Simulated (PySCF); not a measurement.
Isomers of C4H5FO3Si.

All values: PBE0/pcSseg-1 (PySCF) at GFN2-xTB geometries, gas phase, one conformer each.

Question: Rank by HOMO–LUMO gap, lowest first.
A. `[CH2:1]=[CH:2][C:3](=[O:4])[Si@H:5]([F:6])[O:7][CH:8]=[O:9]` with C1–C2–C3–O4 12°, C2–C3–Si5–F6 86°, C3–Si5–O7–C8 -171°, Si5–O7–C8–O9 9°
B. `[O:1]=[C:2]1[O:3][CH2:4][CH:5]=[C:6]1[O:7][SiH2:8][F:9]` with C5–C6–O7–Si8 180°, C6–O7–Si8–F9 180°
C. `[O:1]=[CH:2][C:3]1=[C:4]([O:5][SiH2:6][OH:7])[C@@H:8]1[F:9]` with O1–C2–C3–C4 -9°, C3–C4–O5–Si6 2°, C4–O5–Si6–O7 11°, O5–Si6–O7–H -24°

Answer: A (4.86 eV), C (5.63 eV), B (6.23 eV).

Question: Rank by the highest Hirshfeld charge on any atom, highest value first.
A. `[O:1]=[C:2]1[O:3][CH2:4][O:5][CH:6]=[C:7]1[SiH2:8][F:9]` with C6–C7–Si8–F9 12°, O1–C2–O3–C4 168°, C2–O3–C4–O5 47°, O3–C4–O5–C6 -46°, C4–O5–C6–C7 17°
B. `[O:1]=[CH:2][C:3]1=[C:4]([O:5][SiH2:6][OH:7])[C@@H:8]1[F:9]` with O1–C2–C3–C4 -9°, C3–C4–O5–Si6 2°, C4–O5–Si6–O7 11°, O5–Si6–O7–H -24°
C. `[O:1]=[C:2]1[O:3][CH2:4][CH:5]=[C:6]1[O:7][SiH2:8][F:9]` with C5–C6–O7–Si8 180°, C6–O7–Si8–F9 180°
D. `[CH2:1]=[CH:2][C:3](=[O:4])[Si@H:5]([F:6])[O:7][CH:8]=[O:9]` with C1–C2–C3–O4 12°, C2–C3–Si5–F6 86°, C3–Si5–O7–C8 -171°, Si5–O7–C8–O9 9°

Answer: D (+0.501 e), B (+0.486 e), C (+0.453 e), A (+0.424 e).

Question: Rank by the lowest Hirshfeld charge on any atom, lowest value first.
A. `[CH2:1]=[CH:2][C:3](=[O:4])[Si@H:5]([F:6])[O:7][CH:8]=[O:9]` with C1–C2–C3–O4 12°, C2–C3–Si5–F6 86°, C3–Si5–O7–C8 -171°, Si5–O7–C8–O9 9°
B. `[O:1]=[C:2]1[O:3][CH2:4][CH:5]=[C:6]1[O:7][SiH2:8][F:9]` with C5–C6–O7–Si8 180°, C6–O7–Si8–F9 180°
C. `[O:1]=[CH:2][C:3]1=[C:4]([O:5][SiH2:6][OH:7])[C@@H:8]1[F:9]` with O1–C2–C3–C4 -9°, C3–C4–O5–Si6 2°, C4–O5–Si6–O7 11°, O5–Si6–O7–H -24°
D. `[O:1]=[C:2]1[O:3][CH2:4][O:5][CH:6]=[C:7]1[SiH2:8][F:9]` with C6–C7–Si8–F9 12°, O1–C2–O3–C4 168°, C2–O3–C4–O5 47°, O3–C4–O5–C6 -46°, C4–O5–C6–C7 17°

Answer: C (-0.316 e), D (-0.249 e), A (-0.235 e), B (-0.222 e).

All values together:

```tsv
SMILES	μ (D)	HOMO (eV)	LUMO (eV)	lowest IAO charge (e)	highest IAO charge (e)	lowest Hirshfeld charge (e)	highest Hirshfeld charge (e)
O=CC1=C(O[SiH2]O)[C@@H]1F	1.29	-8.03	-2.41	-0.806 (O)	+1.223 (Si)	-0.316 (O)	+0.486 (Si)
C=CC(=O)[Si@H](F)OC=O	3.74	-7.50	-2.64	-0.595 (O)	+1.341 (Si)	-0.235 (O)	+0.501 (Si)
O=C1OCC=C1O[SiH2]F	4.27	-7.75	-1.52	-0.550 (O/F)	+1.279 (Si)	-0.222 (O/F)	+0.453 (Si)
O=C1OCOC=C1[SiH2]F	3.09	-8.02	-1.70	-0.550 (F)	+1.119 (Si)	-0.249 (O)	+0.424 (Si)
```

Conformers: `[O:1]=[CH:2][C:3]1=[C:4]([O:5][SiH2:6][OH:7])[C@@H:8]1[F:9]` with O1–C2–C3–C4 -9°, C3–C4–O5–Si6 2°, C4–O5–Si6–O7 11°, O5–Si6–O7–H -24°; `[CH2:1]=[CH:2][C:3](=[O:4])[Si@H:5]([F:6])[O:7][CH:8]=[O:9]` with C1–C2–C3–O4 12°, C2–C3–Si5–F6 86°, C3–Si5–O7–C8 -171°, Si5–O7–C8–O9 9°; `[O:1]=[C:2]1[O:3][CH2:4][CH:5]=[C:6]1[O:7][SiH2:8][F:9]` with C5–C6–O7–Si8 180°, C6–O7–Si8–F9 180°; `[O:1]=[C:2]1[O:3][CH2:4][O:5][CH:6]=[C:7]1[SiH2:8][F:9]` with C6–C7–Si8–F9 12°, O1–C2–O3–C4 168°, C2–O3–C4–O5 47°, O3–C4–O5–C6 -46°, C4–O5–C6–C7 17°.

Cost: 4 timed runs behind this (PBE0/pcSseg-1 NMR shielding; inputs of 14 atoms) took 30 to 53 s of wall time each, on one thread of various Arm Neoverse processors. The hosts were shared with other jobs, which can slow a run.
